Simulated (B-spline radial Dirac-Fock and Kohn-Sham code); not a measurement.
X-ray form factors of protactinium in several charge states

Level of theory: configuration-average Dirac-Fock orbitals; a radial B-spline solver.

Configurations: Pa⁴⁰⁺ [Kr] 4d10 4f5; Pa⁴⁸⁺ [Kr] 4d7; Pa⁴⁹⁺ [Kr] 4d6; Pa⁵¹⁺ [Kr] 4d4. The first column is f₀ of Pa⁴⁰⁺, the others are differences from it.

| s (Å⁻¹) | Pa⁴⁰⁺ | Δ Pa⁴⁸⁺ | Δ Pa⁴⁹⁺ | Δ Pa⁵¹⁺ |
| --- | --- | --- | --- | --- |
| 0 | 51.000 | -8.000 | -9.000 | -11.000 |
| 0.1 | 50.760 | -7.919 | -8.909 | -10.890 |
| 0.2 | 50.048 | -7.679 | -8.641 | -10.567 |
| 0.3 | 48.896 | -7.295 | -8.211 | -10.047 |
| 0.4 | 47.350 | -6.786 | -7.640 | -9.357 |
| 0.5 | 45.471 | -6.178 | -6.958 | -8.531 |
| 0.7 | 41.006 | -4.786 | -5.394 | -6.632 |
| 0.9 | 36.101 | -3.355 | -3.784 | -4.667 |
| 1.1 | 31.302 | -2.082 | -2.348 | -2.906 |
| 1.4 | 25.119 | -0.702 | -0.787 | -0.979 |

Values without a named source are computed, but for edge energies of neutral atoms, which are taken from tables.
